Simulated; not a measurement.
Reactions of `B[O][AlH][OH]`.

Calculated with an electronic-structure code (gas phase, PBE0-D4/def2-TZVP geometries, no zero-point term in ΔE). CCSD(T)/CBS adds triple-zeta CCSD(T) − MP2 to the extrapolated MP2 energy (def2 sets, frozen cores). This one scheme is used for every species. Functionals use def2-TZVPP. Elements past krypton have def2 core potentials. For I outer-core shells are correlated without core-valence functions, which leaves a few kJ/mol of doubt a bond. One conformer a species, not always the lowest.

| reaction | ωB97X-V (kJ/mol) | CCSD/CBS(def2) (kJ/mol) | MP2/CBS(def2) (kJ/mol) | CCSD(T)/CBS(def2) (kJ/mol) |
| --- | --- | --- | --- | --- |
| `B[O][AlH][OH]` + `C[SiH](C)I` → `[OH][AlH][I]` + `BO[SiH](C)C` | -18 | -17 | -12 | -16 |
| `B[O][AlH][OH]` + `OBF` → `BOBF` + `[OH][AlH][OH]` | 30 | 27 | 26 | 27 |
| `B[O][AlH][OH]` + `COC` → `CO[CH2][AlH][OH]` + `BO` | 161 | 168 | 167 | 163 |
| `B[O][AlH][OH]` + `CN[SiH2][SiH3]` → `BN(C)[SiH2][SiH3]` + `[OH][AlH][OH]` | -6 | -8 | -15 | -12 |

Largest T1 diagnostic: 0.014, for `BO`.

Wall times of runs on species here: PBE0-D4/def2-TZVP vibrational analysis (11 runs), 11 s to 4.5 min each. They ran on 2 to 4 threads of various Arm Neoverse and Intel Xeon processors (where recorded). Some shared hosts; development build.
